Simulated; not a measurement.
Values are calculated unless marked as measured or tabulated.
All-electron atom: Au in [Xe] 4f14 5d9.5 6s1 6p0.5 (fractional occupations, a model configuration). Code: a radial shooting solver on a logarithmic mesh with Libxc functionals. Model: non-relativistic Kohn-Sham, XLYP, spin-polarised, spherical densities, point nucleus; open shells are filled with parallel spins first (spin-orbit coupling, left out, can overturn this in heavy ions); relativity is left out, which matters for an element this heavy.

Local quantities along the radius. ELF = 1/(1 + alpha^2) is the electron localisation function; alpha = (tau - tau_W)/tau_unif compares the Pauli kinetic energy density with that of the uniform gas (summed over spins).

r (bohr)	ELF	alpha
0.001675	0.999	0.02762
0.002306	0.999	0.03160
0.003176	0.999	0.03806
0.004409	0.998	0.04956
0.006071	0.995	0.07077
0.008361	0.987	0.1151
0.01151	0.954	0.2203
0.01598	0.797	0.5040
0.02201	0.452	1.101
0.03031	0.339	1.396
0.04174	0.570	0.8683
0.05795	0.716	0.6306
0.0798	0.511	0.9779
0.1099	0.396	1.236
0.1513	0.667	0.7062
0.2101	0.530	0.9423
0.2893	0.330	1.426
0.3984	0.705	0.6473
0.5487	0.583	0.8451
0.7617	0.279	1.606
1.049	0.652	0.7310
1.445	0.621	0.7808
1.989	0.336	1.407
2.762	0.230	1.829
3.803	0.305	1.508
5.237	0.263	1.675
7.212	0.079	3.415
10.01	0.014	8.473
13.79	0.001	32.47

On this mesh the ELF has minima near r = 0.030, 0.094, 0.25, 0.76, 2.8 bohr, which separate the shells, and maxima near 0.058 (0.72), 0.18 (0.69), 0.47 (0.71), 1.2 (0.70), 4.5 (0.32).

The run behind this needed 0.37 s on one thread (processor not recorded).
